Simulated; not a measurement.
**Molecular dynamics of CH$_{6}$O$_{3}$Si**

Input:

```yaml
crystal:
  periodic: [false, false, false]
  atoms:
    - { symbol: Si, position_ang: [-0.140042, -0.199993, -0.045002] }
    - { symbol: O, position_ang: [0.272018, -0.623768, 1.485086] }
    - { symbol: H, position_ang: [-0.304498, -0.3801, 2.196344] }
    - { symbol: O, position_ang: [1.034403, -0.789495, -0.996842] }
    - { symbol: C, position_ang: [2.368889, -1.079939, -0.667035] }
    - { symbol: H, position_ang: [2.444673, -2.085517, -0.262499] }
    - { symbol: H, position_ang: [2.961701, -1.015062, -1.570848] }
    - { symbol: H, position_ang: [2.763772, -0.381974, 0.06645] }
    - { symbol: H, position_ang: [-0.296192, 1.252447, -0.147003] }
    - { symbol: O, position_ang: [-1.571459, -0.824884, -0.520747] }
    - { symbol: H, position_ang: [-1.582465, -1.732416, -0.793404] }
basis:
  gaussian: { orbitals: "6-31G*" }
hamiltonian:
  xc: hf
md:
  timestep: 0.5
  n_steps: 150
  ensemble: nvt_nose_hoover
  temperature: 1000.0
  initial_velocities: maxwell_boltzmann
  seed: 887061
  nose_hoover: { tau: 20.0, chain_length: 1 }
```

Command:

```bash
$ dft run input.yaml --threads 1 --pin off --max-ram 2048MiB --backend cpu --events-out ev --progress --plain --runs-dir out
```

It starts from a partly relaxed structure (largest force component 0.12 eV/Å).

Output, in part (one step line in 2, the closing report, with atoms numbered from 0):

```
md step     0: t =     0.00 fs  T =  1000.0 K  F+E_penalty+E_count = -15102.08332722 eV  E_kin = 1.163340 eV  conserved = -15100.91998723 eV  (33 SCF iters)
md step     2: t =     1.00 fs  T =   853.4 K  F+E_penalty+E_count = -15101.90723903 eV  E_kin = 0.992759 eV  conserved = -15100.91456008 eV  (32 SCF iters)
md step     4: t =     2.00 fs  T =   616.7 K  F+E_penalty+E_count = -15101.62697575 eV  E_kin = 0.717486 eV  conserved = -15100.91025913 eV  (33 SCF iters)
md step     6: t =     3.00 fs  T =   504.7 K  F+E_penalty+E_count = -15101.49509661 eV  E_kin = 0.587167 eV  conserved = -15100.91040279 eV  (33 SCF iters)
md step     8: t =     4.00 fs  T =   522.4 K  F+E_penalty+E_count = -15101.51515800 eV  E_kin = 0.607756 eV  conserved = -15100.91290765 eV  (33 SCF iters)
md step    10: t =     5.00 fs  T =   552.6 K  F+E_penalty+E_count = -15101.54707429 eV  E_kin = 0.642815 eV  conserved = -15100.91448797 eV  (32 SCF iters)
md step    12: t =     6.00 fs  T =   528.8 K  F+E_penalty+E_count = -15101.51254928 eV  E_kin = 0.615228 eV  conserved = -15100.91371642 eV  (32 SCF iters)
md step    14: t =     7.00 fs  T =   478.4 K  F+E_penalty+E_count = -15101.44770859 eV  E_kin = 0.556518 eV  conserved = -15100.91470441 eV  (32 SCF iters)
md step    16: t =     8.00 fs  T =   403.2 K  F+E_penalty+E_count = -15101.34999347 eV  E_kin = 0.469014 eV  conserved = -15100.91202886 eV  (32 SCF iters)
md step    18: t =     9.00 fs  T =   402.9 K  F+E_penalty+E_count = -15101.34173267 eV  E_kin = 0.468691 eV  conserved = -15100.91223627 eV  (33 SCF iters)
md step    20: t =    10.00 fs  T =   475.6 K  F+E_penalty+E_count = -15101.41719001 eV  E_kin = 0.553339 eV  conserved = -15100.91359233 eV  (34 SCF iters)
md step    22: t =    11.00 fs  T =   546.4 K  F+E_penalty+E_count = -15101.48497269 eV  E_kin = 0.635649 eV  conserved = -15100.91293097 eV  (32 SCF iters)
md step    24: t =    12.00 fs  T =   606.0 K  F+E_penalty+E_count = -15101.53793458 eV  E_kin = 0.705026 eV  conserved = -15100.91369970 eV  (32 SCF iters)
md step    26: t =    13.00 fs  T =   614.2 K  F+E_penalty+E_count = -15101.52746812 eV  E_kin = 0.714511 eV  conserved = -15100.91343893 eV  (33 SCF iters)
md step    28: t =    14.00 fs  T =   604.3 K  F+E_penalty+E_count = -15101.49113093 eV  E_kin = 0.702991 eV  conserved = -15100.90937824 eV  (33 SCF iters)
md step    30: t =    15.00 fs  T =   742.1 K  F+E_penalty+E_count = -15101.62916522 eV  E_kin = 0.863309 eV  conserved = -15100.91127012 eV  (32 SCF iters)
md step    32: t =    16.00 fs  T =   936.1 K  F+E_penalty+E_count = -15101.82891962 eV  E_kin = 1.089006 eV  conserved = -15100.91746187 eV  (32 SCF iters)
md step    34: t =    17.00 fs  T =   899.0 K  F+E_penalty+E_count = -15101.74894475 eV  E_kin = 1.045837 eV  conserved = -15100.91670033 eV  (32 SCF iters)
md step    36: t =    18.00 fs  T =   672.7 K  F+E_penalty+E_count = -15101.44582718 eV  E_kin = 0.782540 eV  conserved = -15100.90768550 eV  (32 SCF iters)
md step    38: t =    19.00 fs  T =   665.7 K  F+E_penalty+E_count = -15101.41027711 eV  E_kin = 0.774449 eV  conserved = -15100.90662410 eV  (33 SCF iters)
md step    40: t =    20.00 fs  T =   926.0 K  F+E_penalty+E_count = -15101.68952840 eV  E_kin = 1.077287 eV  conserved = -15100.91694076 eV  (32 SCF iters)
md step    42: t =    21.00 fs  T =   997.4 K  F+E_penalty+E_count = -15101.73118276 eV  E_kin = 1.160319 eV  conserved = -15100.91817889 eV  (34 SCF iters)
md step    44: t =    22.00 fs  T =   765.8 K  F+E_penalty+E_count = -15101.41478178 eV  E_kin = 0.890830 eV  conserved = -15100.91006403 eV  (32 SCF iters)
md step    46: t =    23.00 fs  T =   567.2 K  F+E_penalty+E_count = -15101.15202636 eV  E_kin = 0.659891 eV  conserved = -15100.90753455 eV  (33 SCF iters)
md step    48: t =    24.00 fs  T =   541.7 K  F+E_penalty+E_count = -15101.09963242 eV  E_kin = 0.630129 eV  conserved = -15100.91078458 eV  (32 SCF iters)
md step    50: t =    25.00 fs  T =   567.0 K  F+E_penalty+E_count = -15101.10006646 eV  E_kin = 0.659611 eV  conserved = -15100.90927496 eV  (33 SCF iters)
md step    52: t =    26.00 fs  T =   674.1 K  F+E_penalty+E_count = -15101.19220781 eV  E_kin = 0.784151 eV  conserved = -15100.90898108 eV  (32 SCF iters)
md step    54: t =    27.00 fs  T =   856.6 K  F+E_penalty+E_count = -15101.36790953 eV  E_kin = 0.996540 eV  conserved = -15100.91381153 eV  (32 SCF iters)
md step    56: t =    28.00 fs  T =   903.1 K  F+E_penalty+E_count = -15101.37371509 eV  E_kin = 1.050635 eV  conserved = -15100.91484284 eV  (32 SCF iters)
md step    58: t =    29.00 fs  T =   778.6 K  F+E_penalty+E_count = -15101.17481562 eV  E_kin = 0.905826 eV  conserved = -15100.90779138 eV  (32 SCF iters)
md step    60: t =    30.00 fs  T =   769.1 K  F+E_penalty+E_count = -15101.11994964 eV  E_kin = 0.894749 eV  conserved = -15100.90733492 eV  (32 SCF iters)
md step    62: t =    31.00 fs  T =   936.7 K  F+E_penalty+E_count = -15101.26935044 eV  E_kin = 1.089697 eV  conserved = -15100.91107908 eV  (32 SCF iters)
md step    64: t =    32.00 fs  T =  1062.7 K  F+E_penalty+E_count = -15101.35951552 eV  E_kin = 1.236302 eV  conserved = -15100.91393575 eV  (34 SCF iters)
md step    66: t =    33.00 fs  T =   973.4 K  F+E_penalty+E_count = -15101.19011857 eV  E_kin = 1.132437 eV  conserved = -15100.90850844 eV  (32 SCF iters)
md step    68: t =    34.00 fs  T =   863.3 K  F+E_penalty+E_count = -15101.00389552 eV  E_kin = 1.004268 eV  conserved = -15100.90374157 eV  (32 SCF iters)
md step    70: t =    35.00 fs  T =   960.0 K  F+E_penalty+E_count = -15101.06478501 eV  E_kin = 1.116802 eV  conserved = -15100.90522611 eV  (32 SCF iters)
md step    72: t =    36.00 fs  T =  1219.0 K  F+E_penalty+E_count = -15101.30576684 eV  E_kin = 1.418161 eV  conserved = -15100.90924035 eV  (32 SCF iters)
md step    74: t =    37.00 fs  T =  1428.3 K  F+E_penalty+E_count = -15101.47605528 eV  E_kin = 1.661566 eV  conserved = -15100.91365442 eV  (32 SCF iters)
md step    76: t =    38.00 fs  T =  1380.3 K  F+E_penalty+E_count = -15101.33910898 eV  E_kin = 1.605807 eV  conserved = -15100.91185176 eV  (32 SCF iters)
md step    78: t =    39.00 fs  T =  1195.2 K  F+E_penalty+E_count = -15101.04687621 eV  E_kin = 1.390434 eV  conserved = -15100.90391196 eV  (32 SCF iters)
md step    80: t =    40.00 fs  T =  1248.3 K  F+E_penalty+E_count = -15101.04599552 eV  E_kin = 1.452139 eV  conserved = -15100.90418313 eV  (32 SCF iters)
md step    82: t =    41.00 fs  T =  1507.3 K  F+E_penalty+E_count = -15101.28590879 eV  E_kin = 1.753499 eV  conserved = -15100.91269497 eV  (32 SCF iters)
md step    84: t =    42.00 fs  T =  1570.8 K  F+E_penalty+E_count = -15101.28261147 eV  E_kin = 1.827404 eV  conserved = -15100.91023511 eV  (32 SCF iters)
md step    86: t =    43.00 fs  T =  1422.3 K  F+E_penalty+E_count = -15101.03724750 eV  E_kin = 1.654672 eV  conserved = -15100.90494757 eV  (34 SCF iters)
md step    88: t =    44.00 fs  T =  1270.3 K  F+E_penalty+E_count = -15100.80201473 eV  E_kin = 1.477742 eV  conserved = -15100.90348272 eV  (32 SCF iters)
md step    90: t =    45.00 fs  T =  1187.9 K  F+E_penalty+E_count = -15100.65803468 eV  E_kin = 1.381938 eV  conserved = -15100.90522593 eV  (32 SCF iters)
md step    92: t =    46.00 fs  T =  1137.2 K  F+E_penalty+E_count = -15100.55003011 eV  E_kin = 1.322929 eV  conserved = -15100.90216023 eV  (32 SCF iters)
md step    94: t =    47.00 fs  T =  1307.7 K  F+E_penalty+E_count = -15100.69776984 eV  E_kin = 1.521306 eV  conserved = -15100.89779160 eV  (33 SCF iters)
md step    96: t =    48.00 fs  T =  1811.5 K  F+E_penalty+E_count = -15101.24139530 eV  E_kin = 2.107433 eV  conserved = -15100.91211711 eV  (32 SCF iters)
md step    98: t =    49.00 fs  T =  2039.2 K  F+E_penalty+E_count = -15101.44791451 eV  E_kin = 2.372240 eV  conserved = -15100.91674295 eV  (32 SCF iters)
md step   100: t =    50.00 fs  T =  1742.1 K  F+E_penalty+E_count = -15101.03827697 eV  E_kin = 2.026670 eV  conserved = -15100.90330425 eV  (32 SCF iters)
md step   102: t =    51.00 fs  T =  1544.7 K  F+E_penalty+E_count = -15100.76415534 eV  E_kin = 1.796956 eV  conserved = -15100.89445500 eV  (33 SCF iters)
md step   104: t =    52.00 fs  T =  1805.0 K  F+E_penalty+E_count = -15101.05077234 eV  E_kin = 2.099792 eV  conserved = -15100.90898857 eV  (32 SCF iters)
md step   106: t =    53.00 fs  T =  1937.1 K  F+E_penalty+E_count = -15101.18163535 eV  E_kin = 2.253471 eV  conserved = -15100.91259856 eV  (32 SCF iters)
md step   108: t =    54.00 fs  T =  1672.2 K  F+E_penalty+E_count = -15100.85090233 eV  E_kin = 1.945385 eV  conserved = -15100.90604613 eV  (34 SCF iters)
md step   110: t =    55.00 fs  T =  1360.3 K  F+E_penalty+E_count = -15100.47056246 eV  E_kin = 1.582477 eV  conserved = -15100.89600723 eV  (32 SCF iters)
md step   112: t =    56.00 fs  T =  1396.8 K  F+E_penalty+E_count = -15100.51851449 eV  E_kin = 1.624926 eV  conserved = -15100.90498726 eV  (32 SCF iters)
md step   114: t =    57.00 fs  T =  1464.3 K  F+E_penalty+E_count = -15100.59729233 eV  E_kin = 1.703460 eV  conserved = -15100.90556994 eV  (32 SCF iters)
md step   116: t =    58.00 fs  T =  1457.2 K  F+E_penalty+E_count = -15100.58772104 eV  E_kin = 1.695271 eV  conserved = -15100.90067898 eV  (32 SCF iters)
md step   118: t =    59.00 fs  T =  1555.2 K  F+E_penalty+E_count = -15100.71188924 eV  E_kin = 1.809186 eV  conserved = -15100.90321482 eV  (33 SCF iters)
md step   120: t =    60.00 fs  T =  1651.4 K  F+E_penalty+E_count = -15100.84362938 eV  E_kin = 1.921159 eV  conserved = -15100.90945435 eV  (33 SCF iters)
md step   122: t =    61.00 fs  T =  1543.0 K  F+E_penalty+E_count = -15100.73110348 eV  E_kin = 1.795009 eV  conserved = -15100.90377950 eV  (32 SCF iters)
md step   124: t =    62.00 fs  T =  1474.5 K  F+E_penalty+E_count = -15100.67220943 eV  E_kin = 1.715347 eV  conserved = -15100.90181331 eV  (32 SCF iters)
md step   126: t =    63.00 fs  T =  1595.5 K  F+E_penalty+E_count = -15100.84263699 eV  E_kin = 1.856165 eV  conserved = -15100.90378848 eV  (32 SCF iters)
md step   128: t =    64.00 fs  T =  1772.4 K  F+E_penalty+E_count = -15101.09197959 eV  E_kin = 2.061950 eV  conserved = -15100.91081565 eV  (32 SCF iters)
md step   130: t =    65.00 fs  T =  1676.7 K  F+E_penalty+E_count = -15101.02576592 eV  E_kin = 1.950625 eV  conserved = -15100.91060146 eV  (35 SCF iters)
md step   132: t =    66.00 fs  T =  1304.3 K  F+E_penalty+E_count = -15100.62750031 eV  E_kin = 1.517318 eV  conserved = -15100.90134266 eV  (33 SCF iters)
md step   134: t =    67.00 fs  T =  1080.0 K  F+E_penalty+E_count = -15100.39953164 eV  E_kin = 1.256448 eV  conserved = -15100.89731988 eV  (33 SCF iters)
md step   136: t =    68.00 fs  T =  1208.3 K  F+E_penalty+E_count = -15100.58849465 eV  E_kin = 1.405705 eV  conserved = -15100.90078326 eV  (33 SCF iters)
md step   138: t =    69.00 fs  T =  1518.9 K  F+E_penalty+E_count = -15101.00164952 eV  E_kin = 1.766967 eV  conserved = -15100.90695096 eV  (32 SCF iters)
md step   140: t =    70.00 fs  T =  1692.8 K  F+E_penalty+E_count = -15101.26967392 eV  E_kin = 1.969353 eV  conserved = -15100.91324801 eV  (32 SCF iters)
md step   142: t =    71.00 fs  T =  1519.3 K  F+E_penalty+E_count = -15101.12900160 eV  E_kin = 1.767436 eV  conserved = -15100.90904427 eV  (32 SCF iters)
md step   144: t =    72.00 fs  T =  1273.3 K  F+E_penalty+E_count = -15100.89566250 eV  E_kin = 1.481289 eV  conserved = -15100.90195039 eV  (32 SCF iters)
md step   146: t =    73.00 fs  T =  1299.6 K  F+E_penalty+E_count = -15100.98729924 eV  E_kin = 1.511856 eV  conserved = -15100.90587226 eV  (32 SCF iters)
md step   148: t =    74.00 fs  T =  1414.9 K  F+E_penalty+E_count = -15101.19067090 eV  E_kin = 1.646035 eV  conserved = -15100.91114208 eV  (32 SCF iters)
md step   150: t =    75.00 fs  T =  1366.9 K  F+E_penalty+E_count = -15101.20071450 eV  E_kin = 1.590172 eV  conserved = -15100.90823631 eV  (34 SCF iters)
Total energy: -15101.20071450 eV, -554.9588902965 hartree
Atom 0 at    -0.070393    -0.267869     0.003683 Å, force    -0.824879     1.680745    -2.965313 eV/Å
Atom 1 at     0.049124    -0.358652     1.591702 Å, force     0.429069     3.870376     2.866243 eV/Å
Atom 2 at     0.112141     0.559320     2.058330 Å, force    -0.281942    -3.406858    -1.480219 eV/Å
Atom 3 at     0.967579    -1.171291    -0.778764 Å, force     2.979978    -1.237746    -0.575589 eV/Å
Atom 4 at     2.355849    -0.935685    -0.931538 Å, force    -0.302541     0.666202     1.112008 eV/Å
Atom 5 at     2.535738     0.116717    -1.106967 Å, force     0.009634     0.343629     0.405018 eV/Å
Atom 6 at     2.955011    -1.264573    -0.051601 Å, force    -0.704120     0.138057    -0.853243 eV/Å
Atom 7 at     2.706227    -1.375506    -1.825664 Å, force     0.172498    -1.083518    -0.607426 eV/Å
Atom 8 at     0.015609     1.130844    -0.675499 Å, force     0.212049    -0.810296     1.554220 eV/Å
Atom 9 at    -1.436569    -0.824603    -0.590210 Å, force    -1.630743     1.595175     1.893741 eV/Å
Atom 10 at    -1.665508    -1.489659    -1.165324 Å, force    -0.059003    -1.755765    -1.349441 eV/Å
Dipole moment:     0.355779     0.250301     0.040994 e Å
```

All steps were run. The conserved energy stayed within 2.4 meV per atom of its start (net change 1.1 meV per atom), so the integration is sound. The mean temperature of the second half is 49 % above the set value. A run of 0.075 ps of so small a system gives no equilibrium averages.

The same pairs are bonded in the first frame and the last. Pairs count as bonded within 1.25 times the sum of covalent radii (0.12 Å more for H–H).

Last frame:

```xyz
11
Properties=species:S:1:pos:R:3
Si -0.070 -0.268 0.004
O 0.049 -0.359 1.592
H 0.112 0.559 2.058
O 0.968 -1.171 -0.779
C 2.356 -0.936 -0.931
H 2.536 0.117 -1.107
H 2.955 -1.265 -0.052
H 2.706 -1.375 -1.826
H 0.016 1.131 -0.675
O -1.437 -0.825 -0.590
H -1.665 -1.490 -1.165
```

Run time: 3 min on 1 thread of Intel(R) Xeon(R) 6975P-C (Granite Rapids), on a shared host, peak memory 0.18 GiB.
